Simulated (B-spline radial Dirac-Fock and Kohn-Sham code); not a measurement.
Scattering functions of Cf³⁺

System: Cf³⁺, [Rn] 5f9.

The computed values come from a radial finite-basis atomic code: configuration-average Dirac-Fock orbitals. f₀ is the Fourier transform of the spherical electron density, S the Waller-Hartree incoherent function, and s = sin θ/λ. The electron scattering factor follows from the Mott-Bethe formula f_e = 0.023934 Å⁻¹·(Z − f₀)/s².

```tsv
s (Å⁻¹)	f₀	S	f_e (Å)
0	95.000	0.000	–
0.05	94.111	0.960	37.233
0.1	91.595	3.435	15.329
0.15	87.851	6.572	10.796
0.2	83.384	9.708	8.746
0.25	78.666	12.625	7.404
0.3	74.046	15.362	6.370
0.35	69.727	17.973	5.524
0.4	65.791	20.456	4.818
0.45	62.242	22.793	4.226
0.5	59.044	24.985	3.730
0.6	53.509	29.034	2.958
0.7	48.854	32.766	2.401
0.8	44.861	36.228	1.987
0.9	41.398	39.440	1.672
1	38.364	42.428	1.427
1.1	35.672	45.195	1.233
1.2	33.248	47.724	1.076
1.4	28.990	52.037	0.843
1.6	25.331	55.518	0.679
1.8	22.219	58.475	0.560
2	19.661	61.129	0.469
2.5	15.445	66.972	0.316
3	13.159	71.837	0.226
3.5	11.479	75.645	0.169
4	9.905	78.525	0.132
5	7.253	82.545	0.087
6	5.672	85.312	0.061
```

f₀ starts at the number of electrons, 95, and has fallen to half at s ≈ 0.73 Å⁻¹. The sum of ⟨r²⟩ over the electrons is 48.98 bohr². For an ion f_e diverges as s goes to zero, because of the net charge.
